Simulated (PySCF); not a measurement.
## [Cr(CN)5]3-: what the settings change

[Cr(CN)5]3-: Cr(II) (d4), charge -3. The structure is a PBE0-D3(BJ)/def2-SVP, IEF-PCM water geometry optimised for multiplicity 5; coordination trigonal bipyramidal, point group C2v, metal–donor distances 2.10–2.15 Å.

```
11

Cr    0.000    0.000    0.000
C    -0.009    0.015    2.101
N    -0.013    0.023    3.271
C    -0.009    0.015   -2.101
N    -0.013    0.023   -3.271
C     2.149   -0.094    0.000
N     3.319   -0.157    0.000
C    -1.068    1.850    0.000
N    -1.654    2.864    0.000
C    -0.993   -1.908    0.000
N    -1.524   -2.953    0.000
```

Method (PySCF 2.14, density fitting): CASSCF(4,5) with orbitals averaged over all microstates of the shell, strongly contracted NEVPT2 on the averaged canonical orbitals; basis x2c-TZVPall on the metal, x2c-SVPall elsewhere; spin-free X2C; IEF-PCM water; spin-orbit coupling by state interaction with the mean-field operator over all roots.

Base run: NEVPT2 ground state 5A1, next 3B1 at 13267, then 3A2 at 13577 cm⁻¹, B(CASSCF) 863, ζ 214 cm⁻¹, D 1.21 cm⁻¹, g 1.990 1.991 2.002, μeff(300 K) 4.89 μB.

(1) What happens with the basis x2c-TZVPall on all atoms?

(2) What happens with orbitals averaged over the highest spin alone?

NEVPT2 lifts 5B2 from 15656 to 19705 cm⁻¹; on the d shell alone such lifts tend to overshoot.

Results:

(1) NEVPT2 ground state 5A1, next 3B1 at 13088, then 3A2 at 13343 cm⁻¹, B(CASSCF) 865, ζ 214 cm⁻¹, D 1.23 cm⁻¹, g 1.990 1.991 2.002, μeff(300 K) 4.89 μB. It took 48 s against 17 s on a shared host of the same kind.

(2) NEVPT2 ground state 5A1, next 3B1 at 13756, then 3A2 at 14052 cm⁻¹, B(CASSCF) 913, ζ 223 cm⁻¹, D 1.33 cm⁻¹, g 1.988 1.990 2.002, μeff(300 K) 4.89 μB.

Hardware used for the timed runs behind this: one thread of Intel Xeon 6975P-C. The machines were shared with other jobs.
